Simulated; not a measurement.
Consider the ligand exchange at the Si–C bond: `CC([SiH3])Cl` + `[NH2][Ge][OH]` → `[NH2][Ge][O][SiH3]` + `CCCl`.

Calculated with an electronic-structure code (gas phase, PBE0-D4/def2-TZVP geometries, no zero-point term in ΔE). CCSD(T)/CBS adds triple-zeta CCSD(T) − MP2 to the extrapolated MP2 energy (def2 sets, frozen cores). Functionals use def2-TZVPP. HSE06 is defined as in plane-wave codes. For Ge outer-core shells are correlated without core-valence functions, which leaves a few kJ/mol of doubt a bond. Scalar relativity is left out up to krypton. One conformer a species, not always the lowest.

| level | ΔE (kcal/mol) |
| --- | --- |
| revPBE-D4 | -24.6 |
| BLYP-D4 | -27.7 |
| HSE06-D4 | -26.7 |
| BHLYP-D4 | -31.2 |
| RPA@PBE/def2-TZVPP | -28.6 |
| HF/def2-SVP | -32.8 |
| MP2/def2-TZVPP | -28.9 |
| SCS-MP2/def2-QZVPP | -30.1 |

Problem. What does CCSD(T)/CBS give? (Estimate.)

Solution. The calculation gave: -28.4 kcal/mol. The listed levels differ from it by 3.8, 0.7, 1.7, -2.8, -0.2, -4.4, -0.5, -1.7 kcal/mol.

Largest T1 diagnostic among the species: 0.014.

The D4 term adds +1.0 kcal/mol with B3LYP and +0.5 kcal/mol with PBE0; it sums over pairs of atoms, weighted by their polarisabilities, and B3LYP, whose exchange is more repulsive, gets the larger term. From PBE to PBE0 (25 % exact exchange), in def2-TZVPP and without D4, ΔE moves by −1.5 kcal/mol.

CCSD(T)/CBS has its own doubt, a few kJ/mol and more with outer-core shells, so smaller differences from it don't rank the levels.

B3LYP here is the variant with VWN-RPA as its local correlation; programs differ in this.

Wall-clock times of runs on species here (6 to 11 atoms): revPBE-D4/def2-TZVPP single point (4 runs), 0.75 to 2.1 s each; PBE0-D4/def2-TZVPP single point (4 runs), 1.1 to 2.9 s each; MP2/def2-QZVPP single point (4 runs), 5.5 to 20 s each; PBE0-D4/def2-TZVP vibrational analysis (4 runs), 29 s to 2.2 min each. They ran on 2 to 4 threads of Arm Neoverse V1 or Arm Neoverse V2. The hosts were shared with other jobs. The program was a development build.
